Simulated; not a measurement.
Reactions of `O[SiH](S)Cl`.

Gas-phase electronic energies from the program, PBE0-D4/def2-TZVP geometries. CBS: MP2 limit from def2 TZ/QZ plus the TZ coupled-cluster correction, frozen cores. This one scheme is used for every species. DFT in def2-TZVPP. def2 core potentials past Kr. For Ga, Ge, In outer-core shells are correlated without core-valence functions, which leaves a few kJ/mol of doubt a bond. Scalar relativity is left out up to krypton. One conformer a species, not always the lowest. Close contacts that the SMILES don't draw, and that count in the energies: S···B 2.13 Å in `CB[SiH](O)S`.

```json
{"reaction": "`O[SiH](S)Cl` + `BC` → `CB[SiH](O)S` + HCl", "ωB97X-V (kJ/mol)": "135"}
{"reaction": "`O[SiH](S)Cl` + `[OH][InH][SH]` → `O[SiH2]S` + `[OH][In]([SH])[Cl]`", "ωB97X-V (kJ/mol)": "-6"}
{"reaction": "`O[SiH](S)Cl` + `N[SiH2][O][GeH3]` → `O[SiH](Cl)[O][GeH3]` + `N[SiH2]S`", "ωB97X-V (kJ/mol)": "-15"}
{"reaction": "`O[SiH](S)Cl` + `O[SiH](O)O` → `O[SiH](O)O[SiH](O)Cl` + H₂S", "ωB97X-V (kJ/mol)": "-73"}
{"reaction": "`O[SiH](S)Cl` + `[OH][GaH2]` → `S[SiH](Cl)[O][GaH2]` + H₂O", "ωB97X-V (kJ/mol)": "-22"}
```

Question: Give the CCSD(T)/CBS values in the same order. (Estimate.)

Answer: the program gave: 132, -8, -15, -73, -27 kJ/mol.

Largest T1 diagnostic: 0.016, for `[OH][InH][SH]`.

Wall times of runs on species here (2 to 12 atoms): PBE0-D4/def2-TZVPP single point (16 runs), 0.2 to 5.5 s each on 2 to 4 threads, plus one NVIDIA H100 GPU for one of the runs; PBE0-D4/def2-TZVP vibrational analysis (10 runs), 0.8 s to 2.6 min each on 2 to 4 threads. They ran on various AMD EPYC and Arm Neoverse processors (where recorded). Some hosts and some GPUs were shared, and the program was a development build.
